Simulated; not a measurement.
Basis-set series for CH8GeSSi (`S[SiH2][CH2][GeH3]`). The species carries charge 0 and has multiplicity 1. Geometry: relaxed with PBE0-D4/def2-TZVP. It is one conformer, not always the lowest.

```
functional       basis  functions  energy (Eh)  HOMO (eV)  LUMO (eV)
   PBE0-D4  def2-TZVPP        275  -2807.10487      -7.42       0.27
   PBE0-D4  def2-QZVPP        526  -2807.17433      -7.44       0.00
   ωB97M-V  def2-TZVPP        275  -2807.47255      -9.62       1.88
   ωB97M-V  def2-QZVPP        526  -2807.53970      -9.64       1.34
```

Problem. Give the rows for def2-SVP. (An estimate is asked.)

Solution. The program gave:
```tsv
functional	basis	functions	energy (Eh)	HOMO (eV)	LUMO (eV)
PBE0-D4	def2-SVP	122	-2806.55623	-7.31	0.76
ωB97M-V	def2-SVP	122	-2806.92077	-9.47	2.54
```

Positive LUMOs are unbound and depend on the basis. Scalar relativity is left out up to krypton.

Wall-clock times of runs on this molecule (12 atoms): PBE0-D4/def2-SVP single point, 1.2 s; PBE0-D4/def2-TZVP vibrational analysis, 2.8 min. They ran on 4 threads of Intel Xeon Platinum 8581C. The hosts were shared with other jobs. The program was a development build.
